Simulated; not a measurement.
`CN(C)c1cc2sc(-c3cc4sc(-c5cc6sc(-c7cc8sc(C#N)cc8s7)cc6s5)cc4s3)cc2s1`, 51 atoms. Hardware: 2 threads of AMD EPYC 7R13 on a shared host and a share (18 GiB) of an NVIDIA H100 80GB HBM3.

Single mean-field runs in def2-SVP are fitted with def2-universal-jkfit.

Q: How many basis functions does each of these runs have, and roughly what does it cost? r2SCAN-D4/def2-SVP, charge 0 singlet, energy and forces, from earlier orbitals; PBE-D4/def2-SVP, charge 0 triplet at the geometry of the charge 0 singlet, energy, from earlier orbitals; PBE0-D4/def2-SVP, charge 0 triplet at the geometry of the charge 0 singlet, energy; PBE0-D4/def2-SVP, charge 1 doublet at the geometry of the charge 0 singlet, energy; PBE-D4/def2-SVP, charge 1 doublet at the geometry of the charge 0 singlet, energy, from earlier orbitals; PBE-D4/def2-SVP, charge -1 doublet at the geometry of the charge 0 singlet, energy, from earlier orbitals; PBE0-D4/def2-SVP, charge 0 singlet, energy, from earlier orbitals; r2SCAN-D4/def2-SVP, charge 0 singlet, relaxation, 12 steps; PBE0-D4/def2-SVP, charge -1 doublet at the geometry of the charge 0 singlet, energy; PBE-D4/def2-SVP, charge 0 singlet, energy and forces, from earlier orbitals.

A: Other jobs shared the machine, so times can vary by a factor of up to 3.

```json
{"run": "PBE-D4/def2-SVP, charge 0 triplet at the geometry of the charge 0 singlet, energy, from earlier orbitals", "functions": "620", "fitting or Cholesky vectors": "3455", "wall time": "9 s", "peak host memory (GiB)": "1.2"}
{"run": "PBE-D4/def2-SVP, charge -1 doublet at the geometry of the charge 0 singlet, energy, from earlier orbitals", "functions": "620", "fitting or Cholesky vectors": "3455", "wall time": "11 s", "peak host memory (GiB)": "1.2"}
{"run": "PBE-D4/def2-SVP, charge 1 doublet at the geometry of the charge 0 singlet, energy, from earlier orbitals", "functions": "620", "fitting or Cholesky vectors": "3455", "wall time": "11 s", "peak host memory (GiB)": "1.2"}
{"run": "r2SCAN-D4/def2-SVP, charge 0 singlet, energy and forces, from earlier orbitals", "functions": "620", "fitting or Cholesky vectors": "3455", "wall time": "12 s", "peak host memory (GiB)": "1.2"}
{"run": "PBE-D4/def2-SVP, charge 0 singlet, energy and forces, from earlier orbitals", "functions": "620", "fitting or Cholesky vectors": "3455", "wall time": "12 s", "peak host memory (GiB)": "1.1"}
{"run": "PBE0-D4/def2-SVP, charge 0 singlet, energy, from earlier orbitals", "functions": "620", "fitting or Cholesky vectors": "3455", "wall time": "14 s", "peak host memory (GiB)": "1.1"}
{"run": "PBE0-D4/def2-SVP, charge -1 doublet at the geometry of the charge 0 singlet, energy", "functions": "620", "fitting or Cholesky vectors": "3455", "wall time": "14 s", "peak host memory (GiB)": "1.3"}
{"run": "PBE0-D4/def2-SVP, charge 0 triplet at the geometry of the charge 0 singlet, energy", "functions": "620", "fitting or Cholesky vectors": "3455", "wall time": "15 s", "peak host memory (GiB)": "1.4"}
{"run": "PBE0-D4/def2-SVP, charge 1 doublet at the geometry of the charge 0 singlet, energy", "functions": "620", "fitting or Cholesky vectors": "3455", "wall time": "16 s", "peak host memory (GiB)": "1.3"}
{"run": "r2SCAN-D4/def2-SVP, charge 0 singlet, relaxation, 12 steps", "functions": "620", "fitting or Cholesky vectors": "3455", "wall time": "2.1 min", "peak host memory (GiB)": "1.2"}
```
